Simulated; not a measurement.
Results of a calculation; reference values are marked as such.
Species: Cr IV. Configuration: [Ar] 3d3. Code: a radial shooting solver on a logarithmic mesh with Libxc functionals. Model: scalar-relativistic Kohn-Sham, SCAN, spin-polarised, spherical densities, finite nucleus; open shells are filled with parallel spins first; meta-GGA in the generalised Kohn-Sham scheme; Fermi nuclear charge, rms radius 3.6452 fm.

Normalised radial functions P(r) = r R(r), r in bohr:

```
   r/bohr * 2p up, o 2p down, + 3p up (the largest magnitude, 1.89, reaches the edge; | marks zero, & curves that meet)
 0.004858                             &
 0.006176                             &
 0.007851                             &
 0.009981                             +&
  0.01269                             +&
  0.01626                             |&
  0.02067                             |+&
  0.02628                             |+ &
   0.0334                             | +  &
  0.04246                             | +    &
  0.05398                             |  +     &
  0.06862                             |    +       &
  0.08724                             |     +          &
   0.1109                             |      +             &
    0.141                             |       +                &
   0.1792                             |       +                  &
   0.2278                             |     +                    &
   0.2896                             |  +                    &
   0.3682                          +  |                 &
   0.4681                    +        |           &
    0.595               +             |     &
   0.7625             +               | &
   0.9694              +              |&
    1.232                  +          &
    1.567                      +      &
    1.991                          +  &
    2.532                            +&
    3.218                             &
    4.091                             &
```

2p up: eigenvalue -607.28 eV, 0 radial nodes, <r> = 0.260 bohr, 90 % of the charge inside 0.426 bohr. 2p down: eigenvalue -605.86 eV, 0 radial nodes, <r> = 0.259 bohr, 90 % of the charge inside 0.425 bohr. 3p up: eigenvalue -87.042 eV, 1 radial node at r = 0.330 bohr, <r> = 0.936 bohr, 90 % of the charge inside 1.43 bohr.

The run behind this took 0.29 s on one thread (processor not recorded).
